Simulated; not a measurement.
Reactions of C$_{3}$H$_{7}$NO$_{2}$Si (`CO[SiH](C#N)OC`).

Gas-phase electronic energies from the program, PBE0-D4/def2-TZVP geometries. CCSD(T)/CBS is the MP2 limit (def2-TZVPP, def2-QZVPP) plus CCSD(T) − MP2 in def2-TZVPP, frozen cores. This one scheme is used for every species. No spin–orbit coupling; open shells (•) take unrestricted orbitals. Elements past krypton have def2 core potentials. For Au, I, Sn outer-core shells are correlated without core-valence functions, which leaves a few kJ/mol of doubt a bond. Each species was taken in one conformer, which may not be the lowest.

(1) Order these by ΔE at CCSD(T)/CBS, lowest first. (Best estimate.)
A. `CO[SiH](C#N)OC` + `[Cl][Au]` → `CO[SiH](Cl)C#N` + `C[O][Au]`
B. `CO[SiH](C#N)OC` + HCl → `CO[SiH](Cl)OC` + `C#N`
C. `CO[SiH](C#N)OC` → `CO[SiH2]C#N` + `C=O`
D. `CO[SiH](C#N)OC` + HCl → `CO[SiH](Cl)C#N` + CH₃OH
E. `CO[SiH](C#N)OC` → `COC#N` + `CO[SiH]`
F. `CO[SiH](C#N)OC` + trichlorosilane → `CO[SiH2]OC` + `N#C[Si](Cl)(Cl)Cl`
G. `CO[SiH](C#N)OC` + `[F][SnH]([F])[I]` → `CO[SiH](I)OC` + `N#[C][SnH]([F])[F]`
H. `CO[SiH](C#N)OC` → `C[O]`• + `CO[SiH]C#N`•

Largest T1 diagnostic: 0.033, for `C[O][Au]`, so its coupled-cluster energy is less sure.

Results:

(1) B (-69.2 kJ/mol), D (+4.0 kJ/mol), F (+21.4 kJ/mol), G (+43.5 kJ/mol), A (+132.8 kJ/mol), C (+215.2 kJ/mol), E (+409.8 kJ/mol), H (+520.7 kJ/mol).

Wall times of runs on species here: PBE0-D4/def2-TZVP vibrational analysis (17 runs), 1.5 s to 3.4 min each. They ran on 2 to 4 threads of various AMD EPYC, Arm Neoverse and Intel Xeon processors (where recorded), plus one NVIDIA H100 GPU for one of the runs. Some shared hosts and GPUs; development build.
